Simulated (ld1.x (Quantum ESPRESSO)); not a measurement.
Plane-wave convergence, TM potential for thorium

thorium (Th), norm-conserving Troullier–Martins (Kleinman–Bylander form), made with ld1.x (Quantum ESPRESSO) 7.5 (PBE, scalar-relativistic). Core [Xe] 4f14 5d10 6s2, reference 5f0 6p6 6d2 7s2 7p0. Waves: 6p (bound): rc 2.15 bohr; 6d (bound): rc 3.90 bohr; 5f (bound, empty): rc 2.00 bohr; 7s (bound): rc 3.70 bohr. Local part: the s channel. Core correction: a·sin(br)/r model core inside 1.70 bohr.

The pseudo-atom Hamiltonian at the reference potential is diagonalised in spherical Bessel functions j_l(qr) that vanish at 20 bohr, with q² up to the cutoff. All-electron valence levels (Ry): 6p -1.7146, 7p -0.0917, 6d -0.2267, 5f -0.2796, 7s -0.3244.

Problem. How do the lowest levels (Ry) of each channel move with the cutoff, and are there ghosts?

Solution.

| cutoff (Ry) | p #1 | p #2 | p #3 | d #1 | f #1 | s #1 | Σ f·Δε (mRy) |
| --- | --- | --- | --- | --- | --- | --- | --- |
| 8 | -1.6356 | -0.0694 | 0.0581 | -0.2237 | 0.0945 | -0.3241 | 480.6 |
| 12 | -1.6593 | -0.0706 | 0.0577 | -0.2267 | 0.0945 | -0.3242 | 332.4 |
| 21 | -1.7107 | -0.0717 | 0.0573 | -0.2267 | 0.0944 | -0.3244 | 23.5 |
| 30 | -1.7124 | -0.0717 | 0.0573 | -0.2267 | 0.0939 | -0.3244 | 13.6 |
| 45 | -1.7145 | -0.0717 | 0.0573 | -0.2267 | -0.1832 | -0.3244 | 0.7 |
| 55 | -1.7145 | -0.0717 | 0.0573 | -0.2267 | -0.2563 | -0.3244 | 0.5 |
| 400 | -1.7146 | -0.0717 | 0.0573 | -0.2267 | -0.2796 | -0.3244 | 0.0 |

Result: no extra level below or beside the all-electron valence levels (p, d, f, s tested); 10 mRy is reached at 35 Ry and 1 mRy at 45 Ry.

The cutoffs count occupied waves only; the empty 5f level needs 70 Ry at the loose tolerance.

Timing: the run behind this took 1.8 s on one thread (processor not recorded).
